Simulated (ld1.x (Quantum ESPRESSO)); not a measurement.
# Scattering properties, ultrasoft potential for thulium

- Element: Tm (Z = 69)
- Generator: ld1.x (Quantum ESPRESSO) 7.5
- Type: ultrasoft
- Functional: PBE
- Relativity: non-relativistic
- Frozen core: [Kr] 4d10
- Valence charge: 23
- Reference configuration: 4f13 5s2 5p6 5d0 6s2 6p0
- Partial waves: 5s (bound): rcut 1.75, rcutus 1.90 bohr; 6s (bound): rcut 1.75, rcutus 1.90 bohr; 5p (bound): rcut 2.55, rcutus 2.85 bohr; 6p (bound, empty): rcut 2.55, rcutus 2.85 bohr; 5d (bound, empty): rcut 2.75, rcutus 3.50 bohr; 5d channel at 1.3 Ry: rcut 2.75, rcutus 3.50 bohr; 4f (bound): rcut 1.20, rcutus 1.30 bohr; 4f channel at 0.8 Ry: rcut 1.20, rcutus 1.30 bohr
- Local potential: all-electron potential smoothed inside 1.95 bohr (lloc = -1)
- Core correction: none
- Augmentation charge: PSQ, radius 0.90 bohr

The phase is arctan(r·u′/u) with u = r·R(r), unwrapped; energies in Ry, scanned from -5 to 5 Ry. A pole is an energy at which the radial function vanishes at the test radius. The pseudo phase is shifted by a multiple of π to meet the all-electron one at the reference energy, and phase errors are pseudo minus all-electron; the curves can meet again beyond the range given. Levels narrower than the energy grid can be missing from the lists of poles.

```
channel  radius (bohr)  reference energy (Ry)  poles, all-electron              poles, pseudo  unbroken range about the reference energy with phases within 0.05 rad  phase error 1 Ry above the reference energy (rad)
      s           3.80                  -0.26          -3.29, 0.78          -3.29, 0.77, 3.79                                                              below 2.0                                             -0.002
      p           3.80                  -0.10          -1.87, 1.46  -1.87, -1.83, -1.80, 1.25                                                            -1.7 to 1.4                                             -0.034
      d           3.80                  -0.11           0.17, 2.95                 0.17, 2.83                                                              below 3.6                                             -0.002
      f           3.80                  -0.55          -0.55, 2.07                -0.55, 2.07                                                        the whole range                                             +0.000
```

The ghost test of this file was not conclusive. Its overlap operator is not positive definite in a basis up to 400 Ry (lowest eigenvalue p -0.59), so the file is unfit for use: the generalised eigenproblem breaks down once the basis is large enough, and its test numbers describe a broken file.

Phases in the p channel:

| E (Ry) | all-electron | pseudo |
| --- | --- | --- |
| -5.00 | 1.448 | 7.731 |
| -4.48 | 1.440 | 7.724 |
| -3.96 | 1.431 | 7.715 |
| -3.44 | 1.419 | 7.703 |
| -2.92 | 1.403 | 7.688 |
| -2.40 | 1.379 | 7.666 |
| -1.88 | -1.525 | 4.764 |
| -1.36 | -1.807 | -1.817 |
| -0.84 | -1.893 | -1.898 |
| -0.32 | -2.120 | -2.122 |
| 0.20 | -3.470 | -3.492 |
| 0.72 | -4.478 | -4.509 |
| 1.24 | -4.669 | -4.711 |
| 1.76 | -4.762 | -4.840 |
| 2.28 | -4.849 | -5.085 |
| 2.80 | -5.000 | -6.784 |
| 3.32 | -5.741 | -7.596 |
| 3.84 | -7.433 | -7.734 |
| 4.36 | -7.687 | -7.795 |
| 4.88 | -7.772 | -7.832 |

Cost: the run behind this took 2.4 s of wall time on one thread (processor not recorded).
